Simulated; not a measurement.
Molecular dynamics of BFH$_{4}$O$_{2}$

Input file:

```yaml
crystal:
  periodic: [false, false, false]
  atoms:
    - { symbol: B, position_ang: [0.113732, 0.138678, 0.17324] }
    - { symbol: O, position_ang: [-0.12228, -0.116787, 1.67768] }
    - { symbol: H, position_ang: [-1.071691, -0.2421, 1.830026] }
    - { symbol: O, position_ang: [1.223115, -0.511658, -0.290323] }
    - { symbol: H, position_ang: [1.241008, -0.576462, -1.250703] }
    - { symbol: F, position_ang: [-1.051238, 0.095465, -0.523532] }
    - { symbol: H, position_ang: [0.366719, 1.507409, 0.439375] }
    - { symbol: H, position_ang: [0.111236, 1.034355, 1.364937] }
basis:
  gaussian: { orbitals: def2-SVP }
hamiltonian:
  xc: cam_b3lyp
  dispersion: d4
md:
  timestep: 0.5
  n_steps: 200
  ensemble: nve
  temperature: 100.0
  initial_velocities: maxwell_boltzmann
  seed: 4133
```

Run as:

```bash
$ dft run input.yaml --threads 2 --pin off --max-ram 3072MiB --backend cpu --events-out ev --progress --plain --runs-dir out
```

It starts at the highest image of a converged band. Of that band: Neighbouring images differ by up to 2.1 eV, so the band resolves the path poorly. A vibrational analysis at the climbing image gives one clearly imaginary mode, 1470i cm⁻¹: a first-order saddle point.

Output, in part (step lines, the closing report, with atoms numbered from 0):

```
md step     0: t =     0.00 fs  T =   100.0 K  F+E_penalty+E_count = -7546.11578435 eV  E_kin = 0.077556 eV  conserved = -7546.03822835 eV  (26 SCF iters)
md step     1: t =     0.50 fs  T =    93.0 K  F+E_penalty+E_count = -7546.11023920 eV  E_kin = 0.072136 eV  conserved = -7546.03810329 eV  (31 SCF iters)
md step     2: t =     1.00 fs  T =    75.2 K  F+E_penalty+E_count = -7546.09599005 eV  E_kin = 0.058354 eV  conserved = -7546.03763599 eV  (30 SCF iters)
md step     3: t =     1.50 fs  T =    55.9 K  F+E_penalty+E_count = -7546.08039665 eV  E_kin = 0.043315 eV  conserved = -7546.03708154 eV  (30 SCF iters)
md step     4: t =     2.00 fs  T =    45.3 K  F+E_penalty+E_count = -7546.07194633 eV  E_kin = 0.035125 eV  conserved = -7546.03682101 eV  (31 SCF iters)
md step     5: t =     2.50 fs  T =    48.4 K  F+E_penalty+E_count = -7546.07459118 eV  E_kin = 0.037548 eV  conserved = -7546.03704360 eV  (23 SCF iters)
md step     6: t =     3.00 fs  T =    61.1 K  F+E_penalty+E_count = -7546.08498274 eV  E_kin = 0.047416 eV  conserved = -7546.03756648 eV  (30 SCF iters)
md step     7: t =     3.50 fs  T =    73.6 K  F+E_penalty+E_count = -7546.09513179 eV  E_kin = 0.057116 eV  conserved = -7546.03801568 eV  (30 SCF iters)
[... lines left out ...]
Total energy: -7546.93882242 eV, -277.3448862250 hartree
Atom 0 at     0.287788     0.446336    -0.716692 Å, force    -0.134318    -2.394524     0.532779 eV/Å
Atom 1 at    -0.295870    -0.146990     2.400056 Å, force     0.041597     0.833493     0.526491 eV/Å
Atom 2 at    -1.255467    -0.108268     2.458885 Å, force    -0.130812    -0.005109    -0.095566 eV/Å
Atom 3 at     1.167285    -0.561359    -0.389580 Å, force     1.370343     1.710142     0.203945 eV/Å
Atom 4 at     2.125538    -0.251259    -0.309394 Å, force    -1.986912    -0.623917    -0.351644 eV/Å
Atom 5 at    -0.995135     0.068669    -0.564729 Å, force     0.743315     0.732618    -0.278218 eV/Å
Atom 6 at     0.618614     1.474002    -1.210085 Å, force    -0.094448     0.500086     0.076132 eV/Å
Atom 7 at    -0.124072    -0.917384     1.874350 Å, force     0.191237    -0.752789    -0.613920 eV/Å
Dipole moment:     0.222135    -0.002332    -0.145473 e Å
```

The steps, from the saved trajectory:

| time (fs) | T (K) | potential energy less start (eV) | conserved less start (meV/atom) |
| --- | --- | --- | --- |
| 0 | 100 | 0.000 | 0.00 |
| 3 | 61 | 0.031 | 0.08 |
| 6 | 23 | 0.061 | 0.16 |
| 9 | 60 | 0.031 | 0.02 |
| 12 | 71 | 0.023 | 0.03 |
| 15 | 94 | 0.006 | 0.18 |
| 18 | 303 | -0.156 | 0.10 |
| 21 | 593 | -0.382 | 0.02 |
| 24 | 870 | -0.598 | -0.01 |
| 27 | 986 | -0.686 | 0.11 |
| 30 | 1117 | -0.789 | 0.01 |
| 33 | 1045 | -0.734 | -0.03 |
| 36 | 803 | -0.544 | 0.18 |
| 39 | 781 | -0.528 | 0.09 |
| 42 | 762 | -0.514 | -0.01 |
| 45 | 719 | -0.479 | 0.08 |
| 48 | 643 | -0.420 | 0.15 |
| 51 | 661 | -0.435 | -0.05 |
| 54 | 708 | -0.471 | 0.03 |
| 57 | 879 | -0.603 | 0.13 |
| 60 | 1007 | -0.703 | -0.01 |
| 63 | 1026 | -0.719 | -0.05 |
| 66 | 949 | -0.657 | 0.15 |
| 69 | 1050 | -0.737 | 0.03 |
| 72 | 1134 | -0.803 | -0.07 |
| 75 | 1030 | -0.721 | 0.08 |
| 78 | 901 | -0.621 | 0.05 |
| 81 | 738 | -0.495 | 0.01 |
| 84 | 719 | -0.480 | 0.06 |
| 87 | 746 | -0.500 | 0.13 |
| 90 | 887 | -0.611 | -0.02 |
| 93 | 925 | -0.639 | 0.07 |
| 96 | 1029 | -0.720 | 0.12 |
| 99 | 1166 | -0.826 | 0.01 |

The run went to its last step. The conserved energy stayed within 0.19 meV per atom of its start (net change 0.057 meV per atom), so the integration is sound. The kinetic energy rose, since the run started high on the potential surface and went downhill. It ends in pieces (BFH2O + H2O), so much of that is their flight and rotation, not heat. A run of 0.1 ps of so small a system gives no equilibrium averages. The orbitals stay closed-shell, which can raise the energy where a bond breaks towards radicals; this wasn't checked here.

Between its relaxed ends the band would form B1–H7, O2–H8 and break B1–O2, H7–H8. These pairs go: B1–H7 1.42 → 1.19 Å, O2–H8 1.22 → 0.95 Å, B1–O2 1.54 → 3.23 Å, H7–H8 1.07 → 3.97 Å. In the last frame they stand as after the step (other bonds may differ from the relaxed reactants and products). It ends as BFH2O + H2O. Pairs count as bonded within 1.25 times the sum of covalent radii (0.12 Å more for H–H).

Last frame:

```xyz
8
Properties=species:S:1:pos:R:3
B 0.288 0.446 -0.717
O -0.296 -0.147 2.400
H -1.256 -0.108 2.459
O 1.167 -0.561 -0.390
H 2.126 -0.251 -0.309
F -0.995 0.069 -0.565
H 0.619 1.474 -1.210
H -0.124 -0.917 1.874
```

Time of the run: 2.6 min on 2 threads of Intel(R) Xeon(R) 6975P-C (Granite Rapids), with other jobs on the host, peak memory 0.17 GiB.
